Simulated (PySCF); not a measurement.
Several orderings of computed values.

All species are isolated and taken at one optimised geometry, non-relativistic unless stated; the electronic structure was computed with PySCF and density fitting.

Dipoles, sizes and rotational constants follow the conformer. The torsions of the flexible species, by atom-mapped SMILES:
- `[CH3:1][CH2:2][SiH2:3][C:4]#[C:5][SiH2:6][CH:7]([CH3:8])[CH3:9]`: C1–C2–Si3–C4 63°, C5–Si6–C7–C8 -60°
- `[O:1]=[CH:2]/[CH:3]=[CH:4]/[C:5](=[O:6])[CH2:7][CH2:8][SiH3:9]`: O1–C2–C3–C4 180°, C3–C4–C5–O6 -158°, C4–C5–C7–C8 161°, C5–C7–C8–Si9 47°
- `[CH2:1]=[C:2]1[SiH2:3][C@H:4]1[c:5]1[cH:6][cH:7][cH:8][cH:9][cH:10]1`: Si3–C4–C5–C6 -125°
- `[CH2:1]=[CH:2][C@@H:3]1[CH2:4][C@@H:5]1[C@H:6]([SiH3:7])[CH2:8][SiH3:9]`: C1–C2–C3–C4 -144°, C4–C5–C6–Si7 -146°, C5–C6–C8–Si9 -64°
- `[CH3:1][SiH2:2][PH:3][SiH2:4][C:5]#[C:6][C:7]([CH3:8])=[O:9]`: C1–Si2–P3–Si4 166°, Si2–P3–Si4–C5 -149°
- `[CH2:1]=[CH:2][CH2:3][C@@H:4]([CH3:5])/[C:6]([SiH3:7])=[CH:8]/[SiH3:9]`: C1–C2–C3–C4 107°, C2–C3–C4–C5 66°, C3–C4–C6–Si7 -61°
- `[F:1]/[CH:2]=[CH:3]/[CH:4]=[CH:5]/[F:6]`: C2–C3–C4–C5 180°
- `[CH3:1][CH2:2][Si@@H:3]1[C:4](=[O:5])[CH:6]=[C:7]1[F:8]`: C1–C2–Si3–C4 41°
- `[CH2:1]=[C:2]([Si@@H:3]([NH2:4])[F:5])[C:6]([F:7])([F:8])[F:9]`: C1–C2–Si3–N4 -109°, C1–C2–C6–F7 2°, H–N4–Si3–C2 -51°, H–N4–Si3–C2 163°

The conformers of `C=C[C@@H]1COCC(=O)[SiH2]1` and `C=CC[C@@H]1C[SiH2][SiH2][C@H]1C` aren't listed.

Question: Rank by HOMO energy, highest first (PBE0/pcSseg-1 at GFN2-xTB geometries).
A. `C=C1[SiH2][C@H]1C1=CC=CC=C1`
B. `C=CC[C@@H]1C[SiH2][SiH2][C@H]1C`
C. `[C@@H]1(C=C)C[C@@H]1[C@H]([SiH3])C[SiH3]`
D. `O=C/C=C/C(=O)CC[SiH3]`
E. `C=C[C@@H]1COCC(=O)[SiH2]1`
F. `CC[SiH2]C#C[SiH2]C(C)C`

Answer: A (-6.31 eV), E (-6.68 eV), C (-6.92 eV), B (-7.44 eV), F (-7.73 eV), D (-7.88 eV).

Q: Give the two extremes of that set in hartree.

A: `O=C/C=C/C(=O)CC[SiH3]`: -0.290 Eh; `C=C1[SiH2][C@H]1c1ccccc1`: -0.232 Eh.

Question: Rank by HOMO–LUMO gap, lowest first (PBE0/pcSseg-1 at GFN2-xTB geometries).
A. `C=C1[SiH2][C@H]1C1=CC=CC=C1`
B. `C[SiH2]P[SiH2]C#CC(C)=O`
C. `C=CC[C@@H]1C[SiH2][SiH2][C@H]1C`
D. `C=C[C@@H]1C[C@@H]1[C@H]([SiH3])C[SiH3]`

Answer: B (5.48 eV), A (5.67 eV), D (7.20 eV), C (7.54 eV).

Question: Rank by dipole moment, highest first (PBE0/pcSseg-1 at GFN2-xTB geometries).
A. `C=CC[C@@H](C)/C([SiH3])=C/[SiH3]`
B. `[SiH3]C[C@@H]([SiH3])[C@@H]1[C@H](C=C)C1`
C. `C=C1[SiH2][C@H]1c1ccccc1`
D. `C[SiH2]P[SiH2]C#CC(C)=O`
E. `O=C/C=C/C(=O)CC[SiH3]`

Answer: D (2.82 D), E (1.29 D), A (0.92 D), C (0.76 D), B (0.36 D).

Q: Give the two extremes of that set in atomic units.

A: `C=C[C@@H]1C[C@@H]1[C@H]([SiH3])C[SiH3]`: 0.14 au; `C[SiH2]P[SiH2]C#CC(C)=O`: 1.11 au.

Question: Rank by smallest rotational constant, highest first (GFN2-xTB).
A. `CC[Si@@H]1C(=O)C=C1F`
B. `C=C1[SiH2][C@H]1C1=CC=CC=C1`
C. `F/C=C/C=C/F`
D. `C=CC[C@@H](C)/C([SiH3])=C/[SiH3]`
E. `C=C([Si@@H](N)F)C(F)(F)F`
F. `C[SiH2]P[SiH2]C#CC(C)=O`

Answer: C (1.133 GHz), A (1.062 GHz), E (0.813 GHz), B (0.665 GHz), D (0.493 GHz), F (0.283 GHz).

Timing: 11 timed runs behind this (inputs of 10 to 25 atoms) needed 17 s to 2.3 min of wall time each (median 96 s), on one thread of various AMD EPYC and Arm Neoverse processors. The hosts were shared, so the times are rough.
